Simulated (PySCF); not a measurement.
**How exact exchange moves a shielding**

Molecule: `C(C)[O][GeH2][SiH2][SiH3]`, C₂H₁₂GeOSi₂.

Geometry:
```tsv
atom	x (Å)	y (Å)	z (Å)
C1	-2.387	1.380	-0.428
C2	-2.034	-0.077	-0.238
O3	-0.636	-0.215	-0.244
Ge4	0.146	-1.824	-0.079
Si5	2.424	-1.131	-0.129
Si6	2.310	1.180	-0.515
H7	-3.478	1.524	-0.427
H8	-1.952	1.987	0.380
H9	-1.985	1.749	-1.384
H10	-2.494	-0.684	-1.044
H11	-2.461	-0.448	0.717
H12	-0.339	-2.471	1.239
H13	-0.311	-2.709	-1.262
H14	3.168	-1.840	-1.217
H15	3.094	-1.434	1.174
H16	3.696	1.739	-0.613
H17	1.599	1.446	-1.800
H18	1.607	1.848	0.618
```

GIAO shieldings (ppm, equivalent atoms averaged) in PySCF 2.14.0 with density-fitted response routines on the PBE0-D3(BJ)/def2-SVP geometry, basis pcSseg-1, gas phase, non-relativistic:

```tsv
functional	exact exchange (%)	σ(C2)	σ(O3)	σ(Ge4)	σ(Si6)
BLYP	0	103.3	278.6	1294.5	430.5
BP86	0	108.9	286.5	1305.7	441.5
PBE	0	109.4	285.7	1314.1	444.2
B3LYP	20	110.0	296.5	1347.9	441.1
PBE0	25	117.1	306.3	1380.4	456.3
BHandHLYP	50	118.5	317.7	1429.0	456.6
HF	100	131.4	344.2	1560.6	483.9
```

Problem. Fit each shielding as a line in the percentage of exact exchange.

Solution. σ(C2) = 107.4 + 0.24 x (rms 2.5 ppm); σ(O3) = 285.1 + 0.61 x (rms 3.6 ppm); σ(Ge4) = 1304.9 + 2.55 x (rms 7.6 ppm); σ(Si6) = 438.2 + 0.44 x (rms 5.4 ppm). The functionals also differ in their semilocal parts, which the line can't hold; Hartree–Fock has no correlation at all.

Problem. What does the line predict for mPW1PW91 (25 %), and what does the run give?

Solution. σ(C2): 113.4 predicted, 116.3 computed; σ(O3): 300.4 predicted, 305.5 computed; σ(Ge4): 1368.7 predicted, 1373.5 computed; σ(Si6): 449.2 predicted, 452.8 computed ppm.

Run times: 8 timed runs behind this (inputs of 18 atoms) took 23 to 66 s of wall time each (median 39 s), on one thread of Arm Neoverse V2 (where recorded). Among them: HF/pcSseg-1 NMR shielding, 23 s; BHandHLYP/pcSseg-1 NMR shielding, 29 s; mPW1PW91/pcSseg-1 NMR shielding, 36 s; B3LYP/pcSseg-1 NMR shielding, 41 s; PBE/pcSseg-1 NMR shielding, 66 s; BP86/pcSseg-1 NMR shielding, 66 s. The times give a sense of scale, and aren't a controlled comparison. Some hosts were shared with other jobs.
